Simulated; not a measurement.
All-electron atom: Sb in [Kr] 4d10 5s2 5p3. All-electron calculation, Dirac Kohn-Sham, PBE, spin-unpolarised, spherical densities, point nucleus; open shells are shared between the two j in proportion to 2j + 1; speed of light set to 13703.6 atomic units (100 times the physical value, a model run). Program: a radial shooting solver on a logarithmic mesh with Libxc functionals.

Normalised radial functions P(r) = r R(r) (large component), r in bohr:

| r | 4p3/2 |
|---|---|
| 0.003163 | 0.0059 |
| 0.004252 | 0.0104 |
| 0.005671 | 0.0179 |
| 0.007625 | 0.0308 |
| 0.01025 | 0.0520 |
| 0.01367 | 0.0847 |
| 0.01838 | 0.1354 |
| 0.02452 | 0.2050 |
| 0.03296 | 0.2954 |
| 0.04396 | 0.3878 |
| 0.05911 | 0.4505 |
| 0.07947 | 0.4178 |
| 0.106 | 0.2305 |
| 0.1425 | -0.1300 |
| 0.1901 | -0.5194 |
| 0.2555 | -0.6853 |
| 0.3408 | -0.3781 |
| 0.4582 | 0.3553 |
| 0.6161 | 1.0507 |
| 0.8217 | 1.2292 |
| 1.105 | 0.8897 |
| 1.473 | 0.4298 |
| 1.981 | 0.1303 |
| 2.642 | 0.0245 |
| 3.552 | 0.0023 |
| 4.776 | 0.0001 |
| 6.37 | 0.0000 |
| 8.564 | 0.0000 |

4p3/2: eigenvalue -99.421 eV, 2 radial nodes at r = 0.130, 0.402 bohr, <r> = 0.865 bohr, 90 % of the charge inside 1.27 bohr.

Cost: the calculation behind this needed 0.11 s on one thread (processor not recorded).
